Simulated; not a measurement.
Neutral thorium inside a hard spherical wall (all orbitals vanish at R), configuration held at [Rn] 6d2 7s2 and not refilled when levels cross. Method: scalar-relativistic Kohn-Sham, PBEsol, spin-polarised, spherical densities, finite nucleus; open shells are filled with parallel spins first (spin-orbit coupling, left out, can overturn this in heavy ions); Fermi nuclear charge, rms radius 5.7848 fm; computed with a radial shooting solver on a logarithmic mesh with Libxc functionals. Eigenvalues in eV for spin up, with the zero of energy where the potential of the charges vanishes at infinity; a dash marks a level that is unbound or too diffuse for the functional's potential to be trusted. A positive occupied level is held by the wall or, in an anion where self-interaction has pushed it up, behind a barrier. The pressure on the wall is -dE/dV.

\begin{tabular}{lrrrrrrrrr}
R (bohr) & E (hartree) & kinetic (hartree) & e(6s) & e(6p) & e(7s) & e(6d) & e(7p, empty) & e(7d, empty) & pressure (GPa) \\ \hline
free & -26426.9346 & 30766.094 & -45.963 & -23.586 & -4.738 & -3.475 & -1.372 & - & 0 \\
15 & -26426.9346 & 30766.094 & -45.961 & -23.585 & -4.737 & -3.473 & -1.361 & 1.082 & 0.000129 \\
7 & -26426.8825 & 30766.433 & -44.571 & -22.262 & -3.482 & -2.295 & 1.145 & 8.717 & 2.56 \\
6 & -26426.7874 & 30766.915 & -43.193 & -20.988 & -1.862 & -1.029 & 3.906 & 14.198 & 10.1 \\
4 & -26425.4811 & 30772.555 & -35.097 & -13.500 & 13.833 & 8.611 & 27.193 & 49.735 & 278 \\
2.5 & -26412.2332 & 30821.247 & -2.517 & 24.870 & 115.52 & 64.060 & 151.51 & 201.78 & 10100 \\
2 & -26387.2567 & 30903.857 & 44.207 & 84.468 & 256.98 & 143.96 & 311.99 & 381.74 & 50200 \\
1.5 & -26294.8546 & 31182.801 & 208.73 & 283.32 & 658.90 & 379.20 & 750.18 & 847.22 & 369000 \\
\end{tabular}

Run times: 8 timed runs behind this took 0.38 to 0.43 s of wall time each (median 0.39 s), on one thread (processor not recorded).
